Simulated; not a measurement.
Consider the redistribution: `C[Se][AlH][BH]S` + `FC[SiH3]` → `[SiH3]CBS` + `C[Se][AlH][F]`.

Computed with an electronic-structure code on PBE0-D4/def2-TZVP structures; ΔE is electronic, products minus reactants. CCSD(T)/CBS is the MP2 limit (def2-TZVPP, def2-QZVPP) plus CCSD(T) − MP2 in def2-TZVPP, frozen cores. DFT in def2-TZVPP. B3LYP here is the variant with VWN-RPA as its local correlation; programs differ in this. For Se outer-core shells are correlated without core-valence functions, which leaves a few kJ/mol of doubt a bond. Scalar relativity is left out up to krypton. One conformer a species, not always the lowest.

`C[Se][AlH][BH]S`:

Z-matrix (Å, degrees):
```
C
Se 1 1.963
H 1 1.088 2 111.1
H 1 1.088 2 107.8 3 120.3
H 1 1.088 2 108.4 3 -120.9
Al 2 2.310 1 102.1 3 10.2
B 6 2.114 2 119.8 1 -4.9
H 6 1.587 2 113.8 1 178.0
S 7 1.766 6 124.2 2 -61.8
H 7 1.197 6 125.0 2 118.7
H 9 1.347 7 101.6 6 1.1
```

`FC[SiH3]`:

```xyz
8

F    -0.467   -1.482   -1.153
C     0.384   -0.859   -0.247
Si   -0.319    0.824    0.269
H     1.365   -0.749   -0.721
H     0.504   -1.519    0.618
H     0.633    1.438    1.234
H    -1.641    0.645    0.919
H    -0.459    1.702   -0.919
```

`[SiH3]CBS`:

Z-matrix (Å, degrees):
```
Si
C 1 1.887
H 1 1.486 2 109.9
H 1 1.487 2 109.9 3 119.7
H 1 1.486 2 110.8 3 -120.2
B 2 1.547 1 109.1 3 66.7
H 2 1.094 1 106.4 3 -56.8
H 2 1.095 1 105.9 3 -172.8
S 6 1.782 2 125.0 1 -91.1
H 6 1.196 2 121.7 1 85.2
H 9 1.346 6 99.1 2 -2.9
```

`C[Se][AlH][F]`:

```xyz
8

C    -0.570   -0.889   -0.970
Se   -0.204    1.044   -0.976
Al    0.684    1.130    1.134
F     1.200    2.584    1.712
H    -0.022   -1.338   -1.794
H    -0.258   -1.344   -0.031
H    -1.639   -1.030   -1.107
H     0.809   -0.157    2.032
```

(1) Is it downhill or uphill in electronic energy at CCSD(T)/CBS, and by how much? (Best estimate.)

(2) What do these levels give: PBE-D4, r2SCAN-D4, PBE0-D4, B3LYP-D4, PBE0, MP2/def2-TZVPP, SCS-MP2/def2-TZVPP, CCSD/def2-TZVPP, CCSD(T)/def2-TZVPP, HF/def2-QZVPP, MP2/CBS(def2), CCSD/CBS(def2)? (An estimate is asked.)

Largest T1 diagnostic among the species: 0.013.

## Answers

(1) The program gave: Downhill: ΔE = -335.5 kJ/mol.

(2) The calculation gave: PBE-D4 -309.8, r2SCAN-D4 -330.4, PBE0-D4 -319.0, B3LYP-D4 -323.5, PBE0 -319.0, MP2/def2-TZVPP -352.1, SCS-MP2/def2-TZVPP -341.9, CCSD/def2-TZVPP -333.0, CCSD(T)/def2-TZVPP -331.3, HF/def2-QZVPP -333.7, MP2/CBS(def2) -356.3, CCSD/CBS(def2) -337.2 kJ/mol.

From PBE to PBE0 (25 % exact exchange), in def2-TZVPP and without D4, ΔE moves by −9.6 kJ/mol.

Wall times of runs on species here (8 to 11 atoms): PBE-D4/def2-TZVPP single point (4 runs), 1.6 to 4.2 s each; PBE0-D4/def2-TZVPP single point (4 runs), 1.7 to 4.9 s each; B3LYP-D4/def2-TZVPP single point (4 runs), 2.2 to 8.5 s each; MP2/def2-QZVPP single point (4 runs), 10 to 38 s each; PBE0-D4/def2-TZVP vibrational analysis (3 runs), 55 s to 3.5 min each; CCSD(T)/def2-TZVPP single point (4 runs), 23 s to 7.6 min each. They ran on 2 to 4 threads of various Arm Neoverse and Intel Xeon processors (where recorded). Some hosts were shared, so the times are rough. The program was a development build.
